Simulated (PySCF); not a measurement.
These are PBE0-D4/def2-TZVP (PySCF) values and carry that method's errors. Isolated molecules, 0 K electronic values unless said otherwise. One relaxed conformer stands for a flexible species; it need not be the lowest. 

Reference species (SMILES): `[SiH2](C=S)O` (H–O–Si–C torsion 0°, O–Si–C–S torsion 0°) (neutral, multiplicity 1).

S1 oscillator strength: 0.000
HOMO–LUMO gap: 3.88 eV

Changed species: `O[SiH2]O` (H–O–Si–O torsion -66°, O–Si–O–H torsion -66°) (X = hydroxy; the reference has X = thioformyl).

Predict the effect on the S1 oscillator strength and HOMO–LUMO gap.

the S1 oscillator strength stays essentially unchanged; the HOMO–LUMO gap increases by 5.53 eV, to 9.41 eV.
